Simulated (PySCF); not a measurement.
A structure optimised at PBE0-D3(BJ)/def2-SVP (Å):
```
B 
C   1  1.5553
O   2  1.3969  1  117.50
C   3  1.4082  2  106.21  1   169.46
C   4  1.5466  3  104.09  2   -19.04
O   2  1.3950  1  117.46  3   128.49
H   1  1.2047  2  118.99  3    29.82
H   1  1.2048  2  118.83  3  -159.17
H   2  1.1431  1   97.24  3  -115.77
H   4  1.1004  3  108.63  2  -140.10
H   4  1.1058  3  111.14  2   100.76
H   5  1.0997  4  113.62  3  -121.52
H   5  1.1067  4  111.06  3   115.96
```
Z-matrix in Å and degrees, rows numbered from 1.

Charge 0, singlet.

Question: Read off the bonds between heavy atoms and their formal orders.

Answer: B1–C2 (single); C2–O3 (single); O3–C4 (single); C4–C5 (single); C5–O6 (single); C2–O6 (single). Hydrogens: H7, H8 on B1; H9 on C2; H10, H11 on C4; H12, H13 on C5.

Question: Which species is it?

Answer: `BC1OCCO1`, C3H7BO2. Among its features: ether and three-coordinate boron.

Question: Which rings does it hold (smallest set)?

Answer: C2–O3–C4–C5–O6 (5 members, 0.15 Å rms from planarity).

Question: Describe the place of each heavy atom.

Answer: B1: three-coordinate boron; C2: sp3 carbon bearing two oxygens; O3/O6: cyclic ether oxygen; C4/C5: sp3 carbon bound to oxygen.

Question: What is the arrangement about B1?

Answer: It has 3 neighbours (C2, H7, H8) and is planar (angles 121.5°, 119.0° and 118.8°, sum 359.4°, 0.06 Å off the plane of its three neighbours).

Question: What is the arrangement about C2?

Answer: It has 4 neighbours (B1, O3, O6, H9) and is distorted tetrahedral (angles from 97.2° to 117.5°).

All values are computed, not measured.

Run time: the PBE0-D3(BJ)/def2-SVP geometry optimisation behind this (13 atoms in its input) needed 84 s on one thread of Arm Neoverse N1, with a peak memory of 0.52 GiB. The host was shared with other jobs.
